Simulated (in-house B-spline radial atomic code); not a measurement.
Configurations of neutral radon, with energies counted from [Xe] 4f14 5d10 6s2 6p6. Method: Dirac-Hartree-Fock, average of configuration, Fermi nucleus of rms radius 5.6915 fm. Calculated with a B-spline radial code for spherical atoms. Energies include first-order Breit, QED and recoil terms.

Occupations are held fixed; configurations that lie above the ionisation limit could autoionise.

```csv
configuration,E - E(ref) (eV),highest orbital,its <r> (bohr)
[Xe] 4f14 5d10 6s2 (6p1/2)2 (6p3/2)3 (10d5/2)1,9.5306,10d5/2,66.13
[Xe] 4f14 5d10 6s2 (6p1/2)1 (6p3/2)4 8s1,12.254,8s1/2,13.86
[Xe] 4f14 (5d3/2)3 (5d5/2)6 6s2 6p6 (6f5/2)1,54.945,6f5/2,31.41
[Xe] (4f5/2)6 (4f7/2)7 5d10 6s2 6p6 (7g9/2)1,229.29,7g9/2,63.5
[Kr] (4d3/2)4 (4d5/2)5 4f14 5s2 5p6 5d10 6s2 6p6 (10d3/2)1,541.82,10d3/2,64.81
```

Question: Order these further configurations by energy, lowest first.
A. [Kr] (4d3/2)4 (4d5/2)5 4f14 5s2 5p6 5d10 6s2 6p6 (8f7/2)1
B. [Xe] 4f14 (5d3/2)4 (5d5/2)5 6s2 6p6 8s1
C. [Xe] (4f5/2)5 (4f7/2)8 5d10 6s2 6p6 (6g9/2)1
D. [Kr] 4d10 4f14 5s2 (5p1/2)1 (5p3/2)4 5d10 6s2 6p6 (9p3/2)1
E. [Xe] 4f14 5d10 6s1 6p6 (7g9/2)1

Answer: E (27.723 eV), B (49.525 eV), D (167.67 eV), C (235.98 eV), A (541.84 eV).

Question: How far above the reference does [Kr] 4d10 4f14 5s2 (5p1/2)1 (5p3/2)4 5d10 6s2 6p6 10s1 lie?

Answer: 167.79 eV; its least bound orbital is 10s1/2 with <r> = 37.85 bohr.

Time and hardware: 12 timed runs behind this took 2.2 to 9.2 s of wall time each (median 7.3 s), on one thread (processor not recorded).
